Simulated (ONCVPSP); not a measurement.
**mercury: ONCV pseudisation with LDA (Perdew-Zunger), scalar-relativistic reference atom.**

* Element: Hg
* Generator: ONCVPSP 4.0.1
* Type: optimised norm-conserving Vanderbilt (ONCV)
* Functional: LDA (Perdew-Zunger)
* Relativity: scalar-relativistic
* Frozen core: [Xe] 4f14
* Valence charge: 12
* Reference configuration: 5d10 6s1 6p1
* Partial waves: 6s: rc 1.95 bohr, ncon 3, nbas 7, qcut 4.2 1/bohr, 3 projectors, debl 0.6 Ha; 6p: rc 2.40 bohr, ncon 4, nbas 7, qcut 3.1 1/bohr, 1 projector; 5d: rc 1.55 bohr, ncon 4, nbas 7, qcut 6.1 1/bohr, 2 projectors, debl 3 Ha
* Local potential: polynomial inside 1.05 bohr (lpopt 5, dvloc0 0 Ha)
* Core correction: Teter function, fcfact 4.25, rcfact 1.05

(1) Does this generation succeed?

## Answers

(1) No. ONCVPSP 4.0.1 stopped with "ERROR pspot: first pseudo wave function has node, program will stop": the optimised pseudo-wave of the first projector has a node, so the radial equation cannot be inverted for a potential. It happened in the s channel.

Time and hardware: the ONCVPSP run behind this lasted 0.32 s of wall time on one thread (processor not recorded).
